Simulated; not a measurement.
Values are calculated unless marked as measured or tabulated.
Initial-state core-level shifts of neutral tennessine when its valence configuration changes from [Rn] 5f14 6d10 7s2 7p5. Code: a radial shooting solver on a logarithmic mesh with Libxc functionals. Model: non-relativistic Kohn-Sham, LDA (Slater exchange, Perdew-Wang correlation), spin-polarised, spherical densities, point nucleus; open shells are filled with parallel spins first (spin-orbit coupling, left out, can overturn this in heavy ions); relativity is left out, which matters for an element this heavy. Shifts are changes of the shell-averaged eigenvalues in eV (positive: less bound); the change of the density at the nucleus, which sets a Mossbauer isomer shift, is in e/bohr^3, on a base of 1.164e+06.

valence                     2s       3s       5s       5d  density at nucleus
5f13 6d10 7s2 7p6      -18.315  -18.892  -15.299  -14.773               +46.5
5f14 6d9.5 7s2 7p5.5    -2.941   -2.888   -2.774   -2.764                +7.6
5f14 6d10 7s1 7p6       -0.934   -0.944   -0.941   -0.939               -46.5
5f14 6d10 7s1.5 7p5.5   -0.470   -0.475   -0.473   -0.472               -23.1
5f14 6d9 7s2 7p6        -5.886   -5.776   -5.542   -5.521               +15.2

Timing: 6 timed runs behind this took 0.25 to 0.28 s of wall time each (median 0.27 s), on one thread of Intel Xeon Platinum 8375C. The hosts were shared with other jobs.
